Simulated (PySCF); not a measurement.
Mg(SiH3)2 (H6MgSi2), SMILES [Mg]([SiH3])[SiH3]. Heavy atoms are numbered as in [Mg:1]([SiH3:2])[SiH3:6]. Hydrogens are named by the atom that carries them.

Coordinates come from a TPSSh-D3(BJ)/def2-SVP optimisation.

Calculation: M06-2X/def2-TZVPD run with PySCF.

Mulliken values depend strongly on the basis, most of all with diffuse functions as here. ESP charges are fitted to the potential on shells at 1.4 to 2.0 van der Waals radii. Atomic charges (e), one atom of each kind:

| atom | meta-Löwdin | ESP fit | IAO | Mulliken |
|---|---|---|---|---|
| Mg1 | 1.03 | 0.59 | 1.14 | 0.21 |
| Si2 (SiH3) | -0.28 | -0.26 | -0.25 | 0.07 |
| H on Si2 | -0.08 | -0.01 | -0.11 | -0.06 |
